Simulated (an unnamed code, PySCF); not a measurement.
Cl$_{4}$Te, charge +1, doublet, geometry from GFN2-xTB (a state made from the parent by changing its charge; the spin is typed, not shown lowest) (all electrons, no relativity), with bond 4-1 at 2.4 times its length. Base run: CASSCF(5,6)/STO-3G (PySCF).

Input for PySCF:
```python
from pyscf import gto, scf, mcscf
import numpy

mol = gto.Mole()
mol.atom = '''
    Te   -0.013965    0.006200    0.266956
    Cl    1.154444   -1.403715   -1.086559
    Cl    1.820486    1.499339    0.830338
    Cl   -2.455903    3.229162   -3.409362
    Cl   -1.900775   -1.463691    0.704494
'''
mol.basis = 'sto-3g'
mol.charge = 1
mol.spin = 1
mol.verbose = 4
mol.build()

mf = scf.ROHF(mol)
mf.kernel()
mc = mcscf.CASSCF(mf, 6, 5)
mc.fix_spin_(ss=0.75)
mc.kernel()
occ = numpy.linalg.eigvalsh(mc.fcisolver.make_rdm1(mc.ci, mc.ncas, mc.nelecas))[::-1]
ss = mc.fcisolver.spin_square(mc.ci, mc.ncas, mc.nelecas)[0]
print('natural occupations', occ.round(4), ' <S^2>', round(ss, 4))
```

Programs used: unnamed code, PySCF; a row that names a program was run with it.

Each row names what was changed in the base input (with any setting that the change needs).

| change | ΔE vs base (kcal/mol) | natural occupations | <S^2> of the state | outcome |
|---|---|---|---|---|
| base | 0.000 | 2.00 2.00 1.00 0.00 0.00 0.00 | 0.75 | converged |
| solver = newton | 0.000 | 2.00 2.00 1.00 0.00 0.00 0.00 | 0.75 | converged |
| code = unnamed; correction = SC-NEVPT2, all electrons | ___ | - | - | converged |
| orbitals = fixed (CASCI) | 0.000 | 2.00 2.00 1.00 0.00 0.00 0.00 | 0.75 | converged |
| active space = 7 electrons, 7 orbitals | -44.37 | 1.96 1.91 1.85 1.00 0.18 0.06 0.04 | 0.75 | converged |
| active space = 7 electrons, 6 orbitals | - | - | - | not converged |
| orbitals = fixed (CASCI); correction = SC-NEVPT2 | ___ | 2.00 2.00 1.00 0.00 0.00 0.00 | 0.75 | converged |
| active space = 7 electrons, 5 orbitals | - | - | - | not converged |
| active space = 9 electrons, 8 orbitals | - | - | - | not converged |
| fix_spin_ = off | 0.000 | 2.00 2.00 1.00 0.00 0.00 0.00 | 0.75 | converged |
| state_average = 2 states | 0.000 | - | - | converged |

Complete the blanks.


- code = unnamed; correction = SC-NEVPT2, all electrons, ΔE vs base (kcal/mol): -49.13
- orbitals = fixed (CASCI); correction = SC-NEVPT2, ΔE vs base (kcal/mol): -28.59

Active orbitals are taken around the Fermi level unless the row says otherwise; CASSCF can end in different local minima, and two programs can end on different orbitals. Here the base CASSCF stayed on the ROHF solution (integer occupations, the same energy as CASCI) and recovers essentially no correlation; every ΔE is measured from that. On the same orbitals the two SC-NEVPT2 rows should agree, so their difference points to the unnamed code's CASSCF having ended on other orbitals. State-averaged rows give the lowest state.

Open shells are given as the SCF converged; they aren't shown to be the lowest states, and a large step between rows can be another state.
